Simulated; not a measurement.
Q: The rutherfordium ion Rf4+ is in [Rn] 5f14. Calculated with a radial shooting solver on a logarithmic mesh with Libxc functionals: scalar-relativistic Kohn-Sham, PBE, spin-polarised, spherical densities, finite nucleus; Fermi nuclear charge, rms radius of each element as measured or else 0.836 A^(1/3) + 0.57 fm. Open shells are filled with parallel spins first. One electron is removed from 6s, 5d, 5f, 6p in turn, with full relaxation. Which removal costs least, and what does each cost?

A: 5f 65.644 eV; 6p 78.610 eV; 6s 124.20 eV; 5d 218.80 eV. The 5f electron leaves first.

Timing: 5 timed runs behind this took 0.48 to 0.51 s of wall time each (median 0.48 s), on one thread (processor not recorded).
